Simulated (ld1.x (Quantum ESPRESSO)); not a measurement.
**Which change was made? (Po, TM)**

Po, norm-conserving Troullier–Martins (Kleinman–Bylander form), made with ld1.x (Quantum ESPRESSO) 7.5 (PBE, scalar-relativistic). Core [Xe] 4f14, reference 5d10 6s2 6p3 (charge +1). Waves: 6s (bound): rc 1.70 bohr; 6p (bound): rc 2.40 bohr; 5d (bound): rc 1.10 bohr; 5f channel at 0.2 Ry: rc 2.55 bohr. Local part: all-electron potential smoothed inside 2.00 bohr (lloc = -2). Core correction: none.

Cutoffs, loose and tight: the cutoffs (Ry, on a coarse ladder) from which the occupation-weighted sum of valence levels, in a spherical-Bessel basis at the reference potential, stays within 10 and 1 mRy of its value at 400 Ry. They do not see the model core or the augmentation charge, which bear on the density cutoff. Test errors are all-electron minus pseudo excitation energies from the reference, over the configurations 5d10 6s2 6p4; 5d10 6s2 6p2; 5d10 6s2 6p1; 5d10 6s2 6p4.3; 5d10 6s2 6p0; 5d9 6s2 6p5; 5d10 6s2 6p3.5; variants that change the core or the reference have their own tests.

The base gives: outcome: generated; cutoff, loose: 100 Ry; cutoff, tight: 140 Ry; bound ghosts: none; largest test error (meV): -227.

Task: After one change the result is: outcome: generated; cutoff, loose: 160 Ry; cutoff, tight: over 300 Ry; bound ghosts: s; largest test error (meV): -150. Which change was it?
A. wave 6s (bound): rc 1.70 bohr becomes 6s (bound): rc 1.26 bohr
B. wave 6s (bound): rc 1.70 bohr becomes 6s (bound): rc 1.14 bohr
C. wave 6s (bound): rc 1.70 bohr becomes 6s (bound): rc 2.56 bohr

Result: A. The others give: wave 6s (bound): rc 1.70 bohr becomes 6s (bound): rc 1.14 bohr → outcome: generated; cutoff, loose: over 300 Ry; cutoff, tight: over 300 Ry; bound ghosts: s; largest test error (meV): -191 | wave 6s (bound): rc 1.70 bohr becomes 6s (bound): rc 2.56 bohr → outcome: generated; cutoff, loose: 100 Ry; cutoff, tight: 120 Ry; bound ghosts: none; largest test error (meV): -181.

Cost: 4 timed runs behind this needed 1.5 to 1.6 s of wall time each, on one thread (processor not recorded).
